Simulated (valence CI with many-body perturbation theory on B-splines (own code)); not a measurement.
**Questions on Pa58+**

Level of theory: valence CI with perturbative core correlation (CI+MBPT): five valence electrons over a frozen Dirac-Fock core [Ar] 3d10, radial functions for each j: 9 s, 9 p, 8 d, 6 f, 3 g, 1 h, with the one-electron correlation potential Σ1, the two-electron term Σ2, the three-electron term Σ3, Breit, model QED; selected CI, second order for the rest, scaled by the run's own slope (own B-spline code, finite nucleus).

No measured spectrum was set against this ion. As an estimate, large intervals hold to a few tenths of a per cent, small ones and those within an open d or f shell to about a per cent. Among the levels kept, up to 620 cm⁻¹ of a level comes from second order outside the variational space, and about a tenth of that is noise between levels of different J, which matters for small intervals.

Levels are named by their leading jj configuration (3d3/2^4 stands for four electrons in 3d with j = 3/2), which in mixed levels can hold well under half, so a name can repeat and another be missing.

Rates and lifetimes use the calculated energies. Strong lines usually hold to 10 to 20 %, long lifetimes can be off by a factor of two.

(1) What is the ground level?

(2) How well does LS coupling describe the low levels?

(3) Name the longest-lived excited levels whose lifetime is computed, and their main decay.

(4) What are the static dipole polarisabilities of the lowest levels?

(5) Where does the other parity begin?

(6) What is the ionisation energy?

(7) Among levels below 675.40 eV, which E1 lines absorb most strongly from the ground level?

## Answers

(1) (4s^2 4p1/2^2 4p3/2) J=3/2, composition 49 % 4s²4p³ ²P° + 27 % 4s²4p³ ²D° + 24 % 4s²4p³ ⁴S°, g = 1.340.

(2) Among the lowest 20 levels the leading LS term, summed over configurations, holds 54 % on average. For single configurations the figures are 53 % in LS and 97 % in jj coupling. Terms mix most in the J = 5/2 level at 286.04 eV, where the leading one holds 34 %.

(3) (4s^2 4p1/2 4p3/2 4d5/2) J=9/2 at 565.78 eV lives 88.9 ns, mostly by E2 to (4s^2 4p1/2^2 4d5/2) J=5/2; (4s^2 4p1/2 4p3/2^2) J=5/2 at 290.10 eV lives 15.1 ns, mostly by M1 to (4s^2 4p1/2^2 4p3/2) J=3/2; (4s^2 4p1/2 4p3/2^2) J=1/2 at 299.42 eV lives 7.50 ns, mostly by M1 to (4s^2 4p1/2^2 4p3/2) J=3/2.

(4) (4s^2 4p1/2^2 4p3/2) J=3/2 0.0108 (tensor 0.00059) bohr³, of which the core gives 0.000737.

(5) At (4s^2 4p1/2^2 4d3/2) J=3/2, 216.32 eV.

(6) 3711.5 eV; NIST lists 3709 ± 6 eV (theoretical).

(7) to (4s^2 4p1/2 4p3/2 4d3/2) J=5/2 at 2.361 nm, f = 0.798; to (4s^2 4p1/2 4p3/2 4d3/2) J=3/2 at 2.348 nm, f = 0.730; to (4s 4p1/2^2 4p3/2^2) J=3/2 at 2.745 nm, f = 0.311.

The calculation behind this needed 72 s (wall time) on one thread of Arm Neoverse V1. The host was shared, so the time is rough.
